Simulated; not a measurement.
# An elementary step

Start structure (TiH2Cl4O2, singlet), relaxed at PBE0-D4/def2-TZVP:

```tsv
atom	x (Å)	y (Å)	z (Å)
Ti1	-0.1039	0.1349	-0.8452
Cl2	2.1267	-0.2295	-0.6436
Cl3	-0.5361	-1.3954	-2.3149
Cl4	-2.2048	0.3621	-0.0166
Cl5	0.0133	2.0268	-1.8929
H6	1.0425	-1.1716	1.2432
O7	0.0988	-0.9213	1.2545
O8	0.2371	0.4941	1.4646
H9	-0.6735	0.7001	1.7508
```

The step: TiH₂Cl₄O₂ ([Cl][Ti]1([Cl])([Cl])([Cl])[OH][OH]1) → TiHCl₃O₂ ([Cl][Ti]1([Cl])([Cl])[O][OH]1) + HCl; bonds formed: Cl2–H6; dative contacts that become bonds: Ti1–O7; bonds broken: Ti1–Cl2, H6–O7. Computed with an electronic-structure code (basis: def2-TZVPP and def2-QZVPP); correlated methods freeze the cores. Extrapolation: Hartree–Fock as exp(−7.88 √X), correlation as X^−2.97. Energies below are by CCSD(T) at an estimated basis limit (MP2 extrapolated from triple and quadruple zeta, plus CCSD(T) − MP2 in triple zeta).

Task: What are the electronic barrier and the energy of the step, from the start structure to the end structure? (An estimate is asked for; the value comes from the calculation.)

Result: The calculation gives: Barrier 0.500 eV; step energy -0.023 eV (downhill); reverse barrier, their difference, 0.523 eV. Barrier and step energy count from the start structure, the reverse barrier from the end structure.

The saddle point: One imaginary mode of 594i cm⁻¹.
| pair | start (Å) | saddle (Å) | end (Å) |
| --- | --- | --- | --- |
| Ti1–O7 | 2.36 | 2.02 | 1.85 |
| Cl2–H6 | 2.37 | 1.46 | 1.29 |
| Ti1–Cl2 | 2.27 | 2.65 | 4.81 |
| H6–O7 | 0.98 | 1.31 | 2.00 |

Zero-point energy (harmonic, PBE0-D4): ZPE is 0.944 eV at the start and 0.815 eV at the saddle, so the barrier goes from 0.500 to 0.371 eV.

No T1 diagnostic of these runs exceeds 0.025.

Labels in which every atom is bracketed show which atoms are joined, not bond orders.

For scale, one of the runs: CCSD(T)/def2-TZVPP, 322 basis functions, launched by `dft run in.yaml --threads 4 --pin off --events-out ev --progress --plain --max-ram 46080MiB --backend cuda --devices 0, --max-vram 37GiB`. Time: 15 s of wall clock on 4 CPU threads of an AMD EPYC 7R13 and a share of one NVIDIA H100; the host was shared. Peak host memory: 0.86 GiB.
